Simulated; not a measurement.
`CO[SiH](Cl)C#N`. The species carries charge 0 and has multiplicity 1. The geometry is a stationary point of PBE0-D4/def2-TZVP. It is one conformer, not always the lowest.

```xyz
10

C     1.581   -0.088    0.065
O     0.491   -0.666   -0.634
Si   -1.067   -0.538   -0.245
Cl   -1.490   -1.324    1.586
C    -1.511    1.256   -0.128
N    -1.755    2.380   -0.073
H     2.484   -0.282   -0.513
H     1.686   -0.538    1.056
H     1.449    0.993    0.171
H    -1.869   -1.193   -1.285
```

Q: What is the dipole moment at PBE/def2-TZVPP? (Estimate.)

A: the program gave: 2.88 D, with components (1.92, -2.14, -0.14) D in this frame, pointing from negative to positive charge.

Q: And with r2SCAN, B3LYP, ωB97M-V? (Best estimate.)

A: the program gave: r2SCAN 2.91 D, B3LYP 2.90 D, ωB97M-V 2.89 D.

Q: Give the Mulliken charges with PBE, r2SCAN, ωB97M-V in def2-TZVPP. (Estimate.)

A: the program gave:
```
atom    PBE  r2SCAN  ωB97M-V
  C1  -0.14    0.00    -0.18
  O2  -0.28   -0.36    -0.34
 Si3   0.54    0.69     0.57
 Cl4  -0.19   -0.22    -0.18
  C5  -0.28   -0.23    -0.25
  N6   0.04   -0.06    -0.02
  H7   0.12    0.08     0.14
  H8   0.11    0.07     0.13
  H9   0.11    0.08     0.13
 H10  -0.04   -0.05     0.00
```

B3LYP here is the variant with VWN-RPA as its local correlation; programs differ in this.

Wall-clock times of runs on this molecule (10 atoms): PBE0-D4/def2-TZVPP single point, 3.9 s; B97M-V/def2-TZVPP single point, 12 s; wB97M-V/def2-TZVPP single point, 14 s; PBE0-D4/def2-TZVP relaxation, 60 s; PBE0-D4/def2-TZVP vibrational analysis, 3 min. They ran on 4 threads of Arm Neoverse V1. The hosts were shared, and the program was a development build.
